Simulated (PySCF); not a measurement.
**Identify the compound**

An unknown has the formula C₄H₁₀N₂OSi₃. Its calculated NMR data are:

¹H NMR (400 MHz, computed): δ 4.99 (m, 2H), 4.84 (m, 2H), 4.77 (br s, 1H), 2.16 (s, 3H), 1.03 (m, 1H), 0.50 (m, 1H).

¹³C{¹H} NMR (computed): δ 181.1 (C), 125.8 (C), 23.8 (CH3), -11.4 (CH2).

PySCF calculation with NMR shieldings at PBE0/pcSseg-1/GIAO and structure optimised with GFN2-xTB; no relativistic terms, no solvent, single conformer, fast rotation and ring inversion assumed for equivalent nuclei.

Scale: ¹H (σref 31.72) and ¹³C (σref 186.93) against TMS (reference shieldings calculated alike).

Question: Deduce the structure.

Answer: 
- Rings plus π bonds: 4 (1 ring in the answer).
- 4 carbon signals for 4 carbons: no two carbons are equivalent.
- Carbon types of the structure: 2 × C, 1 × CH2, 1 × CH3, leaving 5 H on heteroatoms.
- δC 181.1: amide carbonyl carbon; lone-pair donation from the attached heteroatom keeps it upfield of a ketone carbonyl.
- δC 125.8: nitrile carbon; this is the usual window of a C≡N carbon, which has no attached hydrogen.
- δC 23.8: methyl carbon α to a carbonyl; the adjacent C=O deshields it moderately.
- δC -11.4: sp3 CH2 bonded to 2 Si; an electropositive neighbour leaves it electron-rich and shielded.
- δH 4.77: hydrogen on an amide-type nitrogen; exchangeable; this is the value without hydrogen bonding to other molecules.
- δH 2.16: hydrogen on a methyl carbon α to a carbonyl; α to C=O.
- δH 1.03, 0.50: hydrogen on an sp3 CH2 bonded to 2 Si.

These data were computed for `N(C(C)=O)[Si]1(C#N)[SiH2]C[SiH2]1`.

The data come from this structure; uniqueness wasn't tested.

OH and NH positions are those of a molecule without intermolecular hydrogen bonds; in solution they move with solvent, concentration and temperature, and exchange usually removes their couplings. Shifts are as computed. Against solution values, carbons near 30 ppm lie about +3 ppm off and those near 130 ppm about +5 ppm. Of 1211 compounds with measured shifts, 218 miss one by over three times the rms of a fit or turn the order of signals round; such compounds aren't used in these exercises. The C=O carbon of an acid or of an amide with N–H lies up to 10 ppm further downfield in solution, through hydrogen bonding that the calculation lacks. Multiplicities follow the n + 1 count of equivalent neighbours, as no J values were calculated; m marks all less simple cases, F and P coupling included.

The PBE0/pcSseg-1 NMR shielding run behind this (20 atoms in its input) took 63 s (wall time) on one thread of Arm Neoverse V2, with a peak memory of 1.1 GiB. The host was shared with other jobs.
